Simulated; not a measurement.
The same substitution along the group B, Al, Ga, In.

Calculated with an electronic-structure code (gas phase, PBE0-D4/def2-TZVP geometries, no zero-point term in ΔE). CBS: MP2 limit from def2 TZ/QZ plus the TZ coupled-cluster correction, frozen cores. This one scheme is used for every species. DFT in def2-TZVPP. Elements past krypton have def2 core potentials. For Ga, In outer-core shells are correlated without core-valence functions, which leaves a few kJ/mol of doubt a bond. Scalar relativity is left out up to krypton. One conformer a species, not always the lowest.

| reaction | revPBE-D4 (kJ/mol) | B97M-V (kJ/mol) | CCSD(T)/CBS(def2) (kJ/mol) |
| --- | --- | --- | --- |
| `CBC` + `O=C(O)O` → `COC(=O)O` + `BC` | 97 | 100 | 94 |
| `[CH3][AlH][CH3]` + `O=C(O)O` → `COC(=O)O` + `[CH3][AlH2]` | 85 | 79 | 87 |
| `[CH3][GaH][CH3]` + `O=C(O)O` → `COC(=O)O` + `[CH3][GaH2]` | 74 | 66 | 80 |
| `[CH3][InH][CH3]` + `O=C(O)O` → `COC(=O)O` + `[CH3][InH2]` | 62 | 53 | 70 |

Largest T1 diagnostic: 0.014, for `O=C(O)O`.

Wall-clock times of runs on species here (6 to 10 atoms): revPBE-D4/def2-TZVPP single point (10 runs), 0.9 to 2.7 s each; PBE0-D4/def2-TZVP vibrational analysis (10 runs), 36 to 90 s each. They ran on 2 to 4 threads of AMD EPYC 9R14 or Arm Neoverse V2 (where recorded). Some hosts were shared, and the program was a development build.
